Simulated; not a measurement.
An input meant for cis-NiH2(NH3)2 (NiN2H8) (charge 0, singlet; atoms displaced at random, 0.08 Å in each coordinate).

```yaml
crystal:
  periodic: [false, false, false]
  atoms:
    - {symbol: N, position_ang: [-1.466101, 0.672100, 0.160407]}
    - {symbol: N, position_ang: [0.746577, -1.339150, -0.195773]}
    - {symbol: Ni, position_ang: [0.549334, 0.445381, 0.075779]}
    - {symbol: H, position_ang: [1.923789, 0.784220, -0.101234]}
    - {symbol: H, position_ang: [0.754586, 2.183452, -0.074494]}
    - {symbol: H, position_ang: [-1.563607, 1.223969, 0.988421]}
    - {symbol: H, position_ang: [-2.020161, -0.029103, 0.234234]}
    - {symbol: H, position_ang: [-1.614961, 1.345788, -0.729706]}
    - {symbol: H, position_ang: [1.435153, -1.613859, 0.754755]}
    - {symbol: H, position_ang: [1.331095, -1.601180, -0.940888]}
    - {symbol: H, position_ang: [0.035426, -2.078066, -0.180021]}
basis:
  gaussian: {orbitals: def2-mTZVPP}
hamiltonian: {xc: {name: PBE1PBE}, dispersion: d4}
```

```sh
$ dft run in.yaml --threads 2 --pin off --events-out ev --progress --plain --max-ram 4352MiB
```

It prints (some lines left out):

```
Error: YAML parse error: error: line 17 column 19: hamiltonian.xc: no functional is named "PBE1PBE"; the names, which are not case-sensitive, are SVWN5, SPW92, PBE, PBE0, PBEsol, revPBE, revPBE0, RPBE, rPW86-PBE, HSE06, wPBEh, LC-wPBE, HISS, HF, BLYP, B3LYP, B3LYP5, BHLYP, CAM-B3LYP, r2SCAN, r2SCANh, r2SCAN0, r2SCAN50, B97, wB97, wB97X, wB97X-V, B97M-V, wB97M-V, B2PLYP, B2GP-PLYP, PBE0-DH, PBE-QIDH
15 | basis:
16 |   gaussian: {orbitals: def2-mTZVPP}
17 | hamiltonian: {xc: {name: PBE1PBE}, dispersion: d4}
```

In this input the method's name isn't one that the program takes here. The input was rejected before any iteration.

Timing: the run behind this (11 atoms in its input) lasted 0.05 s of wall time on 2 threads of Intel Xeon Platinum 8259CL. The host was shared, so the time is rough. The program was a development build.
